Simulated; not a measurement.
# Molecular dynamics of C₂H₉BO

The input (input.yaml):

```yaml
crystal:
  periodic: [false, false, false]
  atoms:
    - { symbol: B, position_ang: [-0.002783, 0.342399, -0.004278] }
    - { symbol: O, position_ang: [0.112952, -0.167727, 1.527798] }
    - { symbol: H, position_ang: [-0.760726, -0.490261, 1.807289] }
    - { symbol: C, position_ang: [1.382338, 0.158052, -0.747478] }
    - { symbol: H, position_ang: [1.533086, -0.904396, -0.985801] }
    - { symbol: H, position_ang: [1.412883, 0.708838, -1.696126] }
    - { symbol: H, position_ang: [2.239829, 0.480084, -0.145292] }
    - { symbol: C, position_ang: [-1.385743, -0.052438, -0.679928] }
    - { symbol: H, position_ang: [-2.267454, 0.163518, -0.060311] }
    - { symbol: H, position_ang: [-1.530248, 0.469451, -1.63406] }
    - { symbol: H, position_ang: [-1.398149, -1.128886, -0.904755] }
    - { symbol: H, position_ang: [-0.094127, 1.649788, 0.414099] }
    - { symbol: H, position_ang: [-0.030159, 1.052276, 1.242942] }
basis:
  gaussian: { orbitals: "6-31G*" }
hamiltonian:
  xc: b3lyp
  dispersion: d4
md:
  timestep: 0.5
  n_steps: 200
  ensemble: nve
  temperature: 100.0
  initial_velocities: maxwell_boltzmann
  seed: 2656
```

Launched with:

```bash
$ dft run input.yaml --threads 1 --pin off --max-ram 2048MiB --backend cpu --events-out ev --progress --plain --runs-dir out
```

It starts at the highest image of a converged band. Of that band: The profile has 2 maxima (images 6, 9) with wells between them (image 7): this band takes more than one step, which may be the mechanism or a detour left from its start path. Neighbouring images differ by up to 1.5 eV, so the band resolves the path poorly. A vibrational analysis at the climbing image gives one clearly imaginary mode, 1383i cm⁻¹: a first-order saddle point.

Output, in part (step lines, the closing report, with atoms numbered from 0):

```
md step     0: t =     0.00 fs  T =   100.0 K  F+E_penalty+E_count = -4943.73389376 eV  E_kin = 0.142186 eV  conserved = -4943.59170776 eV  (24 SCF iters)
[... lines left out ...]
Total energy: -4945.25792413 eV, -181.7348766956 hartree
Atom 0 at     0.034430    -0.188321     0.189057 Å, force     0.130243     0.861879    -3.685519 eV/Å
Atom 1 at     0.125250    -0.685563     1.380375 Å, force    -0.593277    -1.168058     3.758564 eV/Å
Atom 2 at    -0.768670    -0.881670     1.756157 Å, force     0.878784     0.106693    -0.243065 eV/Å
Atom 3 at     1.413850     0.006652    -0.645084 Å, force     0.328656    -1.192756     0.150232 eV/Å
Atom 4 at     1.443811    -0.897844    -1.301602 Å, force    -0.460961     0.497659    -0.209421 eV/Å
Atom 5 at     1.499229     0.880464    -1.292773 Å, force    -0.137048     0.074904    -0.085185 eV/Å
Atom 6 at     2.398844    -0.169318    -0.150684 Å, force    -0.743218     0.657198     0.451734 eV/Å
Atom 7 at    -1.392753    -0.205396    -0.574709 Å, force    -0.022799    -0.970409    -0.067708 eV/Å
Atom 8 at    -1.958044    -1.143612    -0.334539 Å, force     0.321564     0.494099     0.281052 eV/Å
Atom 9 at    -2.135536     0.588517    -0.539496 Å, force     0.137062     0.482456     0.381461 eV/Å
Atom 10 at    -1.188363    -0.348894    -1.625219 Å, force     0.160969     0.156381    -0.732156 eV/Å
Atom 11 at    -0.518572    10.448396    -0.122296 Å, force    -0.018026     0.313677    -0.223378 eV/Å
Atom 12 at    -0.554004    11.061661    -0.558871 Å, force     0.018050    -0.313721     0.223389 eV/Å
Dipole moment:    -0.315923    -0.055968     0.049171 e Å
```

The steps, from the saved trajectory:

```tsv
time (fs)	T (K)	potential energy less start (eV)	conserved less start (meV/atom)
0	100	0.000	0.00
3	56	0.064	0.09
6	73	0.039	0.05
9	119	-0.027	0.07
12	274	-0.246	0.07
15	570	-0.667	0.05
18	942	-1.197	0.00
21	1199	-1.563	-0.04
24	1188	-1.546	0.08
27	1274	-1.670	0.00
30	1374	-1.812	-0.01
33	1337	-1.759	0.01
36	1246	-1.629	0.08
39	1306	-1.715	0.02
42	1321	-1.735	0.02
45	1217	-1.589	0.00
48	1090	-1.407	0.05
51	1136	-1.472	0.06
54	1239	-1.619	0.00
57	1230	-1.606	0.03
60	1194	-1.555	0.02
63	1175	-1.528	0.05
66	1282	-1.680	0.00
69	1344	-1.768	0.04
72	1338	-1.760	0.03
75	1323	-1.739	0.01
78	1305	-1.713	0.01
81	1256	-1.644	0.03
84	1211	-1.579	0.03
87	1166	-1.515	0.05
90	1157	-1.502	0.05
93	1218	-1.590	-0.02
96	1198	-1.561	0.02
99	1159	-1.506	0.05
```

All steps were run. The conserved energy stayed within 0.11 meV per atom of its start (net change 0.04 meV per atom), so the integration is sound. The kinetic energy rose, since the run started high on the potential surface and went downhill. It ends in pieces (C2H7BO + H2), so much of that is their flight and rotation, not heat. A run of 0.1 ps of so small a system gives no equilibrium averages. The orbitals stay closed-shell, which can raise the energy where a bond breaks towards radicals; this wasn't checked here.

Between its relaxed ends the band would form B1–H12, O2–H13 and break H12–H13. These pairs go: B1–H12 1.38 → 10.66 Å, O2–H13 1.26 → 11.93 Å, H12–H13 1.02 → 0.75 Å. In the last frame they stand as before the step (other bonds may differ from the relaxed reactants and products). Also parted: B1–H13 1.44 → 11.29 Å. It ends as C2H7BO + H2. Pairs count as bonded within 1.25 times the sum of covalent radii (0.12 Å more for H–H).

Last frame:

```xyz
13
Properties=species:S:1:pos:R:3
B 0.034 -0.188 0.189
O 0.125 -0.686 1.380
H -0.769 -0.882 1.756
C 1.414 0.007 -0.645
H 1.444 -0.898 -1.302
H 1.499 0.880 -1.293
H 2.399 -0.169 -0.151
C -1.393 -0.205 -0.575
H -1.958 -1.144 -0.335
H -2.135 0.589 -0.539
H -1.188 -0.349 -1.625
H -0.519 10.448 -0.122
H -0.554 11.062 -0.559
```

The run took 10 min on 1 thread of Arm Neoverse V1, on a shared host, peak memory 0.15 GiB.
